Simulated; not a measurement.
Reactions of CH$_{4}$ClFOSi (`CO[SiH](F)Cl`).

Calculated with an electronic-structure code (gas phase, PBE0-D4/def2-TZVP geometries, no zero-point term in ΔE). CCSD(T)/CBS is the MP2 limit (def2-TZVPP, def2-QZVPP) plus CCSD(T) − MP2 in def2-TZVPP, frozen cores. This one scheme is used for every species, atoms too. DFT in def2-TZVPP. No spin–orbit coupling; open shells (•) take unrestricted orbitals. Spin–orbit coupling would lower the free atoms: a little for Cl. One conformer a species, not always the lowest.

```json
{"reaction": "`CO[SiH](F)Cl` + `O[SiH3]` → `CO[SiH](F)O[SiH3]` + HCl", "CCSD(T)/CBS(def2) (kJ/mol)": "?"}
{"reaction": "`CO[SiH](F)Cl` + CH₃SH → `CO[SiH](Cl)SC` + H–F", "CCSD(T)/CBS(def2) (kJ/mol)": "?"}
{"reaction": "`CO[SiH](F)Cl` + `N[SiH3]` → `F[SiH](Cl)N[SiH3]` + CH₃OH", "CCSD(T)/CBS(def2) (kJ/mol)": "36"}
{"reaction": "`CO[SiH](F)Cl` + H₂S → `CO[SiH](F)S` + HCl", "CCSD(T)/CBS(def2) (kJ/mol)": "?"}
{"reaction": "`CO[SiH](F)Cl` + `O[SiH3]` → `F[SiH](Cl)O[SiH3]` + CH₃OH", "CCSD(T)/CBS(def2) (kJ/mol)": "-16"}
{"reaction": "`CO[SiH](F)Cl` → `C[O]`• + `F[SiH]Cl`•", "CCSD(T)/CBS(def2) (kJ/mol)": "540"}
{"reaction": "`CO[SiH](F)Cl` → Cl• + `CO[SiH]F`•", "CCSD(T)/CBS(def2) (kJ/mol)": "508"}
{"reaction": "`CO[SiH](F)Cl` + `[SiH3]`• → `CO[Si](F)Cl`• + SiH₄", "CCSD(T)/CBS(def2) (kJ/mol)": "24"}
{"reaction": "`CO[SiH](F)Cl` + `N=CF` → `F/C=N/[SiH](F)Cl` + CH₃OH", "CCSD(T)/CBS(def2) (kJ/mol)": "57"}
{"reaction": "`CO[SiH](F)Cl` → `O[SiH](Cl)CF`", "CCSD(T)/CBS(def2) (kJ/mol)": "172"}
```

**Question.** Fill in the missing values. (Best estimate.)

**Answer.** The program gave: `CO[SiH](F)Cl` + `O[SiH3]` → `CO[SiH](F)O[SiH3]` + HCl: -29.0 kJ/mol; `CO[SiH](F)Cl` + CH₃SH → `CO[SiH](Cl)SC` + H–F: +88.7 kJ/mol; `CO[SiH](F)Cl` + H₂S → `CO[SiH](F)S` + HCl: +49.6 kJ/mol.

Largest T1 diagnostic: 0.019, for `C[O]`•.

Wall-clock times of runs on species here (2 to 13 atoms): PBE0-D4/def2-TZVPP single point (22 runs), 0.15 to 8 s each on 2 to 4 threads, plus one NVIDIA H100 GPU for 2 of the runs; PBE0-D4/def2-TZVP vibrational analysis (19 runs), 1.2 s to 2.6 min each on 2 to 4 threads. They ran on various AMD EPYC, Arm Neoverse and Intel Xeon processors (where recorded). Some hosts and some GPUs were shared, and the program was a development build.
